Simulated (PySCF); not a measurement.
A species of formula C6H12BNO has this rotational fingerprint, computed with PySCF 2.14.0, PBE0-D3(BJ)/def2-SVP geometry optimisation, gas phase:

```
Rotational constants : A = 2241, B = 1063, C = 782.5 MHz
Dipole components    : |μa| = 1.51 D, |μb| = 0.40 D, |μc| = 2.01 D
Inertial defect      : -54.86 u·Å²
κ                    : -0.61
```

Question: Which structure is it? (One computed conformer of each.)
A. `[CH3:1]/[CH:2]=[CH:3]/[N:4]([CH:5]=[O:6])[B:7]([CH3:8])[CH3:9]` with C2–C3–N4–C5 44°, C3–N4–C5–O6 -170°
B. `[CH3:1][NH2+:2][B@H-:3]([CH3:4])[c:5]1[cH:6][cH:7][cH:8][o:9]1` with C1–N2–B3–C4 -170°, N2–B3–C5–C6 -130°
C. `[BH3-:1][O+:2]1[CH2:3][C@@H:4]([CH3:5])[CH2:6][C@H:7]1[C:8]#[N:9]` with B1–O2–C3–C4 -159°, O2–C3–C4–C5 -84°, C3–C4–C6–C7 -37°, C4–C6–C7–C8 -95°
D. `[BH3-:1][O+:2]1[CH2:3][C@@H:4]([CH3:5])[CH2:6][C@@H:7]1[C:8]#[N:9]` with B1–O2–C3–C4 150°, O2–C3–C4–C5 -157°, C3–C4–C6–C7 40°, C4–C6–C7–C8 86°
E. `[CH3:1][C:2]#[C:3][CH2:4][C@@H:5]([CH3:6])[O:7][BH:8][NH2:9]` with C3–C4–C5–C6 175°, C4–C5–O7–B8 100°, C5–O7–B8–N9 -7°

Answer: E. It is CC#CC[C@@H](C)OBN, an asymmetric top, point group C1. The candidates at the same level (rigid rotor, commonest isotopes):

```csv
SMILES,A (MHz),B (MHz),C (MHz),μa (D),μb (D),μc (D),Δ (u·Å²),point group,rotor
[BH3-][O+]1C[C@@H](C)C[C@@H]1C#N,2075,1406,984.2,5.21,2.90,1.16,-89.44,C1,asymmetric top
C[NH2+][B@H-](C)c1ccco1,2474,1158,996.5,2.56,3.49,1.92,-133.44,C1,asymmetric top
C/C=C/N(C=O)B(C)C,2305,1047,741.3,2.80,1.67,0.47,-20.29,C1,asymmetric top
[BH3-][O+]1C[C@@H](C)C[C@H]1C#N,1825,1729,1129,4.83,3.33,2.48,-121.54,C1,asymmetric top
CC#CC[C@@H](C)OBN,2241,1063,782.5,1.51,0.40,2.01,-54.86,C1,asymmetric top
```

`C[NH2+][B@H-](C)c1ccco1` has C 27 % too high; `C/C=C/N(C=O)B(C)C` has C 5 % too low; `[BH3-][O+]1C[C@@H](C)C[C@@H]1C#N` has B 32 % too high; `[BH3-][O+]1C[C@@H](C)C[C@H]1C#N` has B 63 % too high. No structure here is proved a minimum.

Run times: 5 timed runs behind this (PBE0-D3(BJ)/def2-SVP geometry optimisation; inputs of 21 atoms) took 3.5 to 4.4 min of wall time each (median 3.7 min), on one thread of Arm Neoverse N1 or Arm Neoverse V1. The hosts were shared with other jobs, which can slow a run.
